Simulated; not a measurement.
W(CH)F3 (CHF₃W), relaxed as a singlet with RKS r2SCAN-D4/def2-SVP, starting from the GFN2-xTB geometry. Force threshold 0.02 eV/Å.

In the def2 sets W takes a core potential; there is no spin–orbit coupling. The restricted singlet is unstable towards broken spin symmetry in Hartree–Fock (as tested in another run); at r2SCAN-D4/def2-SVP this wasn't settled.

Start:

```csv
atom,x (Å),y (Å),z (Å)
W1,0.459,0.127,-0.123
C2,-0.554,-0.846,1.232
H3,-0.806,-1.435,2.110
F4,1.733,0.910,-1.137
F5,-0.533,1.727,-0.335
F6,-0.299,-0.483,-1.748
```

Task: Estimate the energy that the relaxation releases and the steps that it takes.

Result: 80.2 kcal/mol, in 7 steps; 7.5 s on 4 threads of INTEL XEON PLATINUM 8581C on a shared host. No frequencies were taken in this run, so the end may be a saddle point.

Task: Does the start keep its bonding and symmetry?

Result: By distances, no bond broke or formed. The bond that changes most is W1–C2, from 1.95 to 1.74 Å (atoms count from 1). Point group Cs at the start, C3v at the end, both within 0.05 Å.

Task: Predict the relaxed structure.

Result: 
```xyz
6

W     0.102    0.291   -0.439
C    -0.228   -0.654    0.986
H    -0.435   -1.248    1.881
F     1.962    0.486   -0.434
F    -0.840    1.882   -0.154
F    -0.560   -0.756   -1.840
```
Bond lengths: 3 × F–W 1.87 Å; 1 × C–W 1.74 Å; 1 × C–H 1.09 Å.

Hardware: 4 threads of Intel Xeon Platinum 8581C. The machine was shared with other jobs. The program was a development build.
